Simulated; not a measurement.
Steps of a relaxation of `C=C[SiH](O)O` with RKS PBE-D4/def2-SVP.

```sh
$ dft run in.yaml --threads 4 --pin off --events-out ev --progress --plain --max-ram 10444MiB
```

```yaml
crystal:
  periodic: [false, false, false]
  atoms:
    - {symbol: C, position_ang: [0.088000, 0.815100, 1.607100]}
    - {symbol: C, position_ang: [-0.326800, -0.270900, 0.968700]}
    - {symbol: Si, position_ang: [-0.112900, -0.663300, -0.813900]}
    - {symbol: O, position_ang: [1.313500, 0.142000, -1.406900]}
    - {symbol: O, position_ang: [-1.383700, -0.223200, -1.723500]}
    - {symbol: H, position_ang: [-0.161500, 1.008600, 2.653400]}
    - {symbol: H, position_ang: [0.561600, 1.681200, 1.083600]}
    - {symbol: H, position_ang: [-0.784000, -1.037300, 1.518600]}
    - {symbol: H, position_ang: [0.154300, -2.096800, -0.907700]}
    - {symbol: H, position_ang: [2.085800, -0.117600, -0.974300]}
    - {symbol: H, position_ang: [-1.369000, 0.705300, -1.984500]}
basis:
  gaussian: {orbitals: def2-SVP}
hamiltonian: {xc: pbe, dispersion: d4}
relax: {f_tol: 0.03, max_steps: 200}
```

Positions (Å) and forces (eV/Å) along the path, 13 of 40 steps:

```xyz
11
step=1 energy=-14126.2916 eV
C     0.088    0.815    1.607    0.114    1.664    0.020
C    -0.327   -0.271    0.969    0.608    0.475   -1.129
Si   -0.113   -0.663   -0.814    2.920    0.625    0.089
O     1.313    0.142   -1.407   -3.741    0.513   -1.136
O    -1.384   -0.223   -1.724   -0.939   -0.039   -0.839
H    -0.162    1.009    2.653    0.136   -0.078    0.496
H     0.562    1.681    1.084    0.010   -0.426    0.088
H    -0.784   -1.037    1.519   -1.141   -1.524    1.357
H     0.154   -2.097   -0.908   -0.281   -0.832   -0.200
H     2.086   -0.118   -0.974    2.464   -0.812    1.413
H    -1.369    0.705   -1.984   -0.149    0.434   -0.157
11
step=3 energy=-14126.6589 eV
C     0.153    0.808    1.607   -0.226   -0.592   -0.046
C    -0.413   -0.257    0.980    0.273    0.543    0.030
Si   -0.076   -0.665   -0.824   -0.186   -0.443   -0.113
O     1.228    0.218   -1.382    0.356    0.322    0.043
O    -1.347   -0.345   -1.885    0.284    0.000    0.309
H    -0.029    1.002    2.684    0.089    0.110   -0.196
H     0.844    1.481    1.066   -0.082    0.054    0.080
H    -1.066   -0.928    1.565   -0.090    0.000    0.037
H     0.204   -2.145   -0.920   -0.209    0.087   -0.061
H     2.048    0.161   -0.855   -0.153   -0.001   -0.083
H    -1.480    0.613   -2.018   -0.056   -0.081    0.000
11
step=10 energy=-14126.6970 eV
C     0.156    0.797    1.580    0.007    0.001   -0.018
C    -0.406   -0.253    0.946   -0.010   -0.015    0.009
Si   -0.022   -0.681   -0.840   -0.008   -0.040   -0.027
O     1.291    0.243   -1.344    0.000    0.014   -0.009
O    -1.303   -0.349   -1.863    0.036   -0.043   -0.008
H    -0.075    1.064    2.625   -0.020   -0.008    0.016
H     0.884    1.448    1.063    0.016    0.014   -0.003
H    -1.134   -0.876    1.498   -0.007    0.007    0.027
H     0.201   -2.156   -1.006    0.007    0.023    0.011
H     2.101    0.139   -0.815   -0.006   -0.008   -0.009
H    -1.628    0.567   -1.822   -0.015    0.054    0.012
11
step=14 energy=-14126.6975 eV rejected
C     0.149    0.800    1.579   -0.055    0.040   -0.018
C    -0.406   -0.255    0.945    0.020   -0.013    0.006
Si   -0.016   -0.680   -0.842    0.015    0.005    0.019
O     1.297    0.245   -1.345    0.014    0.002    0.017
O    -1.296   -0.336   -1.861    0.030   -0.097   -0.010
H    -0.106    1.071    2.619    0.030   -0.016    0.001
H     0.874    1.458    1.066    0.005   -0.020    0.007
H    -1.132   -0.878    1.503   -0.006    0.010   -0.012
H     0.214   -2.152   -1.011    0.001   -0.009   -0.004
H     2.122    0.099   -0.850   -0.014    0.001   -0.015
H    -1.635    0.571   -1.783   -0.041    0.098    0.006
11
step=16 energy=-14126.6982 eV
C     0.147    0.799    1.582   -0.015    0.014    0.013
C    -0.416   -0.249    0.946    0.007   -0.009   -0.027
Si   -0.012   -0.676   -0.838   -0.014    0.025    0.000
O     1.292    0.263   -1.339    0.111   -0.031    0.077
O    -1.293   -0.344   -1.862   -0.002   -0.003    0.006
H    -0.105    1.068    2.623    0.007    0.002   -0.004
H     0.888    1.444    1.075    0.003   -0.014    0.000
H    -1.159   -0.859    1.495    0.007   -0.002   -0.007
H     0.236   -2.145   -1.010    0.003   -0.006    0.007
H     2.134    0.085   -0.879   -0.102    0.024   -0.065
H    -1.648    0.558   -1.774   -0.005   -0.002   -0.001
11
step=18 energy=-14126.6988 eV
C     0.150    0.795    1.587   -0.005    0.002   -0.006
C    -0.425   -0.242    0.943    0.002    0.000    0.000
Si   -0.010   -0.669   -0.836    0.007   -0.011   -0.009
O     1.291    0.279   -1.330    0.002   -0.003    0.011
O    -1.291   -0.352   -1.863    0.000    0.013    0.011
H    -0.110    1.073    2.624    0.010   -0.011    0.006
H     0.913    1.419    1.088   -0.011    0.009    0.001
H    -1.183   -0.843    1.482   -0.007    0.012   -0.003
H     0.257   -2.136   -1.003    0.002    0.003    0.000
H     2.142    0.078   -0.904   -0.001   -0.002   -0.009
H    -1.667    0.541   -1.768    0.001   -0.011   -0.002
11
step=26 energy=-14126.6963 eV rejected
C     0.121    0.795    1.618   -0.008    0.024    0.153
C    -0.477   -0.210    0.945   -0.007    0.037    0.051
Si    0.019   -0.625   -0.807    0.036   -0.049   -0.047
O     1.322    0.358   -1.222    0.933   -0.422    0.020
O    -1.254   -0.356   -1.860   -0.057    0.023   -0.026
H    -0.162    1.073    2.650   -0.009   -0.014   -0.043
H     0.935    1.383    1.158   -0.007   -0.018   -0.030
H    -1.283   -0.782    1.445    0.016    0.039   -0.028
H     0.377   -2.070   -0.981   -0.004   -0.038   -0.017
H     2.205   -0.098   -1.222   -0.919    0.460   -0.031
H    -1.736    0.476   -1.701    0.026   -0.042   -0.001
11
step=31 energy=-14126.7202 eV
C     0.133    0.784    1.648    0.016    0.011    0.003
C    -0.494   -0.184    0.946    0.008   -0.010    0.025
Si    0.029   -0.624   -0.795   -0.007    0.035   -0.015
O     1.323    0.384   -1.177    0.299   -0.186    0.001
O    -1.244   -0.395   -1.861   -0.005   -0.025   -0.007
H    -0.175    1.073    2.668    0.000   -0.005    0.004
H     0.990    1.327    1.212   -0.028   -0.006    0.015
H    -1.343   -0.717    1.416   -0.012    0.024   -0.018
H     0.410   -2.066   -0.964    0.010    0.013    0.000
H     2.168   -0.077   -1.348   -0.288    0.156   -0.009
H    -1.732    0.437   -1.725    0.006   -0.007    0.001
11
step=33 energy=-14126.7426 eV
C     0.136    0.777    1.688    0.011   -0.019   -0.040
C    -0.503   -0.161    0.957   -0.023    0.042   -0.010
Si    0.039   -0.617   -0.773    0.023   -0.020   -0.021
O     1.341    0.392   -1.124    0.308   -0.219   -0.068
O    -1.222   -0.433   -1.868   -0.003    0.003    0.038
H    -0.193    1.062    2.703    0.000    0.005    0.010
H     1.023    1.297    1.285   -0.019   -0.011    0.022
H    -1.389   -0.661    1.393    0.002    0.007   -0.006
H     0.432   -2.058   -0.926    0.003    0.024    0.003
H     2.104   -0.063   -1.537   -0.311    0.200    0.082
H    -1.703    0.409   -1.777    0.007   -0.014   -0.009
11
step=35 energy=-14126.7667 eV
C     0.151    0.759    1.736    0.013   -0.027   -0.061
C    -0.521   -0.117    0.960   -0.058   -0.020    0.095
Si    0.061   -0.629   -0.732    0.134   -0.128   -0.062
O     1.402    0.347   -1.013    0.061   -0.036   -0.242
O    -1.152   -0.493   -1.889    0.015    0.065    0.039
H    -0.216    1.077    2.727    0.014   -0.036    0.026
H     1.109    1.188    1.395   -0.050    0.056    0.002
H    -1.461   -0.562    1.337   -0.033    0.076    0.027
H     0.426   -2.077   -0.846    0.023   -0.069    0.020
H     1.909    0.103   -1.811   -0.091    0.070    0.180
H    -1.643    0.346   -1.845   -0.028    0.050   -0.024
11
step=38 energy=-14126.7729 eV
C     0.132    0.773    1.725   -0.006    0.033   -0.014
C    -0.500   -0.149    0.969   -0.015    0.019    0.003
Si    0.073   -0.655   -0.734    0.026   -0.035    0.022
O     1.421    0.310   -1.024   -0.069   -0.018    0.070
O    -1.146   -0.449   -1.875   -0.018    0.009    0.002
H    -0.246    1.077    2.718    0.020   -0.012   -0.004
H     1.053    1.268    1.371   -0.011   -0.024    0.000
H    -1.423   -0.611    1.369    0.005   -0.016   -0.004
H     0.397   -2.119   -0.857    0.001    0.073   -0.010
H     1.912    0.091   -1.832    0.041   -0.014   -0.062
H    -1.607    0.407   -1.810    0.026   -0.015   -0.003
11
step=39 energy=-14126.7736 eV
C     0.131    0.773    1.722   -0.001    0.022    0.013
C    -0.508   -0.147    0.971   -0.019   -0.006    0.022
Si    0.066   -0.652   -0.731    0.006    0.002   -0.005
O     1.414    0.314   -1.017    0.015   -0.011   -0.040
O    -1.149   -0.453   -1.877    0.042   -0.084   -0.010
H    -0.226    1.068    2.725    0.004    0.000   -0.024
H     1.045    1.270    1.354    0.000   -0.013    0.010
H    -1.423   -0.619    1.379    0.015    0.001   -0.002
H     0.398   -2.109   -0.853    0.002   -0.012   -0.005
H     1.912    0.088   -1.822   -0.022    0.014    0.038
H    -1.595    0.410   -1.831   -0.043    0.088    0.003
11
step=40 energy=-14126.7738 eV
C     0.130    0.775    1.721   -0.006   -0.013   -0.010
C    -0.507   -0.152    0.975    0.022    0.021    0.007
Si    0.066   -0.656   -0.729    0.005   -0.011   -0.001
O     1.414    0.308   -1.014   -0.002    0.004   -0.004
O    -1.148   -0.453   -1.876    0.005    0.006    0.002
H    -0.230    1.075    2.721   -0.008    0.002    0.013
H     1.045    1.270    1.355    0.003    0.000   -0.012
H    -1.418   -0.626    1.384   -0.017   -0.005    0.006
H     0.392   -2.115   -0.853    0.001    0.000   -0.004
H     1.903    0.099   -1.828   -0.002   -0.003    0.003
H    -1.583    0.418   -1.835   -0.002   -0.001    0.000
```

Hardware: 4 threads of an Arm Neoverse V2 on a shared host. Wall time 38 s, peak host memory 0.14 GiB.
